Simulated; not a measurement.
All-electron atom: the einsteinium ion Es27+ in [Xe] 4f14 5d4. Calculated with a radial shooting solver on a logarithmic mesh with Libxc functionals: non-relativistic Kohn-Sham, LDA (Slater exchange, Perdew-Wang correlation), spin-unpolarised, spherical densities, point nucleus; relativity is left out, which matters for an element this heavy.

Radial electron density D(r) = 4 pi r^2 rho(r):

```
   r/bohr * D(r) (the largest magnitude, 186, reaches the edge; | marks zero)
 0.002183 |       *
 0.002481 |         *
 0.002842 |           *
  0.00323 |             *
 0.003701 |                *
 0.004207 |                   *
 0.004819 |                      *
 0.005477 |                          *
 0.006275 |                             *
 0.007132 |                                *
 0.008171 |                                  *
 0.009287 |                                    *
  0.01064 |                                     *
  0.01209 |                                     *
  0.01385 |                                    *
  0.01575 |                                   *
  0.01804 |                                   *
   0.0205 |                                   *
  0.02349 |                                    *
   0.0267 |                                       *
  0.03059 |                                           *
  0.03477 |                                                *
  0.03983 |                                                    *
  0.04527 |                                                      *
  0.05186 |                                                     *
  0.05895 |                                                   *
  0.06753 |                                                *
  0.07676 |                                              *
  0.08794 |                                                *
  0.09995 |                                                   *
   0.1145 |                                                     *
   0.1301 |                                                    *
   0.1491 |                                              *
   0.1695 |                                        *
   0.1942 |                                    *
   0.2207 |                                    *
   0.2528 |                                       *
   0.2873 |                                       *
   0.3292 |                                  *
   0.3741 |                         *
   0.4286 |                 *
   0.4872 |            *
   0.5582 |          *
   0.6344 |         *
   0.7268 |      *
    0.826 |    *
   0.9464 | *
    1.076 |*
    1.232 *
    1.401 *
    1.605 *
    1.824 *
```

D(r) has 4 maxima, at r = 0.0115, 0.0471, 0.117, 0.272 bohr, and minima at 0.0192, 0.0768, 0.202 bohr, inside which lie 1.89, 11.37, 31.15 electrons.

Run time: the calculation behind this took 0.1 s on one thread (processor not recorded).
